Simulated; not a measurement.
As4+, configuration [Ar] 3d10 4p1 (not the ground configuration). Method: scalar-relativistic Kohn-Sham, LDA (Slater exchange, Perdew-Wang correlation), spin-polarised, spherical densities, point nucleus; open shells are filled with parallel spins first; computed with a radial shooting solver on a logarithmic mesh with Libxc functionals.

Local quantities along the radius. ELF = 1/(1 + alpha^2) is the electron localisation function; alpha = (tau - tau_W)/tau_unif compares the Pauli kinetic energy density with that of the uniform gas (summed over spins); -r V(r) is the screened charge that the Kohn-Sham potential of spin up presents (atomic units); r v_xc is r times the local exchange-correlation potential of spin up (hartree bohr); 4 pi r^2 rho is in e/bohr. tau is taken from the large components.

| r (bohr) | ELF | alpha | -r V(r) | r v_xc | 4 pi r^2 rho |
|---|---|---|---|---|---|
| 0.003821 | 1.000 | 0.02082 | 32.49 | -0.1060 | 4.023 |
| 0.004976 | 0.999 | 0.02280 | 32.33 | -0.1339 | 6.224 |
| 0.006479 | 0.999 | 0.02591 | 32.12 | -0.1678 | 9.410 |
| 0.008437 | 0.999 | 0.03083 | 31.86 | -0.2083 | 13.81 |
| 0.01099 | 0.998 | 0.03885 | 31.52 | -0.2553 | 19.50 |
| 0.01431 | 0.997 | 0.05267 | 31.08 | -0.3078 | 26.20 |
| 0.01848 | 0.994 | 0.07721 | 30.55 | -0.3616 | 32.82 |
| 0.02406 | 0.984 | 0.1280 | 29.87 | -0.4161 | 38.30 |
| 0.03133 | 0.945 | 0.2409 | 29.04 | -0.4639 | 40.61 |
| 0.0408 | 0.796 | 0.5069 | 28.02 | -0.5004 | 38.94 |
| 0.05312 | 0.475 | 1.052 | 26.81 | -0.5284 | 34.96 |
| 0.06917 | 0.295 | 1.546 | 25.38 | -0.5680 | 33.07 |
| 0.09007 | 0.406 | 1.210 | 23.73 | -0.6455 | 37.07 |
| 0.1173 | 0.675 | 0.6933 | 21.86 | -0.7516 | 44.71 |
| 0.1527 | 0.793 | 0.5113 | 19.79 | -0.8381 | 47.26 |
| 0.1973 | 0.689 | 0.6721 | 17.64 | -0.8633 | 39.49 |
| 0.2569 | 0.323 | 1.446 | 15.31 | -0.8456 | 27.93 |
| 0.3345 | 0.286 | 1.578 | 12.93 | -0.8960 | 25.02 |
| 0.4356 | 0.623 | 0.7780 | 10.60 | -1.040 | 29.68 |
| 0.5672 | 0.773 | 0.5412 | 8.497 | -1.136 | 29.22 |
| 0.7385 | 0.723 | 0.6196 | 6.877 | -1.102 | 19.86 |
| 0.9616 | 0.471 | 1.060 | 5.818 | -0.9586 | 9.349 |
| 1.252 | 0.161 | 2.280 | 5.196 | -0.7931 | 3.417 |
| 1.63 | 0.112 | 2.815 | 4.868 | -0.6955 | 1.329 |
| 2.106 | 0.230 | 1.829 | 4.686 | -0.6266 | 0.6267 |
| 2.743 | 0.204 | 1.978 | 4.510 | -0.4977 | 0.2153 |
| 3.571 | 0.042 | 4.769 | 4.316 | -0.3146 | 0.03636 |
| 4.65 | 0.002 | 24.52 | 4.147 | -0.1468 | 0.002303 |

On this mesh the ELF has minima near r = 0.069, 0.29, 1.4 bohr, which separate the shells, and maxima near 0.15 (0.79), 0.57 (0.77), 2.4 (0.25).

Self-consistent cycle (total energy in hartree, residual of the potential): 1: -2241.163469, 1e+01; 2: -2249.953505, 6e+00; 3: -2253.230498, 8e-01; 4: -2253.315170, 8e-01; 5: -2253.388905, 1e-01; 6: -2253.390552, 4e-02; 7: -2253.390690, 8e-03; 8: -2253.390693, 1e-04; 9: -2253.390693, 4e-05; 10: -2253.390693, 7e-06; 11: -2253.390693, 2e-06; 12: -2253.390693, 3e-07; 13: -2253.390693, 2e-08; 14: -2253.390693, 3e-09.

The run behind this needed 0.17 s of wall time on one thread of Arm Neoverse V2. The host was shared with other jobs, which can slow a run.
